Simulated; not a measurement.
The input (input.yaml):

```yaml
crystal:
  lattice:
    - [5.727565, 0.0, 0.0]
    - [0.0, 8.591347, 0.0]
    - [0.0, 0.0, 19.075]
  atoms:
    - { symbol: Al, position: [0.25, 0.1666667, 0.0524246] }
    - { symbol: Al, position: [0.75, 0.1666667, 0.0524246] }
    - { symbol: Al, position: [0.25, 0.5, 0.0524246] }
    - { symbol: Al, position: [0.75, 0.5, 0.0524246] }
    - { symbol: Al, position: [0.25, 0.8333333, 0.0524246] }
    - { symbol: Al, position: [0.75, 0.8333333, 0.0524246] }
    - { symbol: Al, position: [0.0, 0.0, 0.1585845] }
    - { symbol: Al, position: [0.5, 0.0, 0.1585845] }
    - { symbol: Al, position: [0.0, 0.3333333, 0.1585845] }
    - { symbol: Al, position: [0.5, 0.3333333, 0.1585845] }
    - { symbol: Al, position: [0.0, 0.6666667, 0.1585845] }
    - { symbol: Al, position: [0.5, 0.6666667, 0.1585845] }
    - { symbol: Al, position: [0.25, 0.1666667, 0.2647444] }
    - { symbol: Al, position: [0.75, 0.1666667, 0.2647444] }
    - { symbol: Al, position: [0.25, 0.5, 0.2647444] }
    - { symbol: Al, position: [0.75, 0.5, 0.2647444] }
    - { symbol: Al, position: [0.25, 0.8333333, 0.2647444] }
    - { symbol: Al, position: [0.75, 0.8333333, 0.2647444] }
    - { symbol: Al, position: [0.0, 0.0, 0.3709043] }
    - { symbol: Al, position: [0.5, 0.0, 0.3709043] }
    - { symbol: Al, position: [0.0, 0.3333333, 0.3709043] }
    - { symbol: Al, position: [0.5, 0.3333333, 0.3709043] }
    - { symbol: Al, position: [0.0, 0.6666667, 0.3709043] }
    - { symbol: Al, position: [0.5, 0.6666667, 0.3709043] }
    - { symbol: F, position: [0.8546148, 0.1302611, 0.4836173] }
    - { symbol: H, position: [0.7356182, 0.0711421, 0.5045872] }
basis:
  ecutwfc: 420.0
kpoints:
  mp_grid: { grid: [3, 2, 1] }
hamiltonian:
  xc: pbesol
scf:
  occupations: { method: fermi_dirac, width: 0.15 }
  lower_state_search: "off"
relax:
  f_tol: 0.03
  max_steps: 60
  adjacent_minimum: "off"
  constraints: [{ sites: [0, 1, 2, 3, 4, 5] }]
```

Launched with:

```bash
$ dft run input.yaml --threads 2 --pin off --max-ram 5120MiB --backend cpu --events-out ev --progress --plain --runs-dir out
```

Hardware: 2 threads of Intel(R) Xeon(R) Platinum 8488C (Sapphire Rapids) (shared host).

Question: Roughly how long does this run take, and how much memory?

Answer: 110 s, with a peak of 1.1 GiB, for 20 ionic steps.
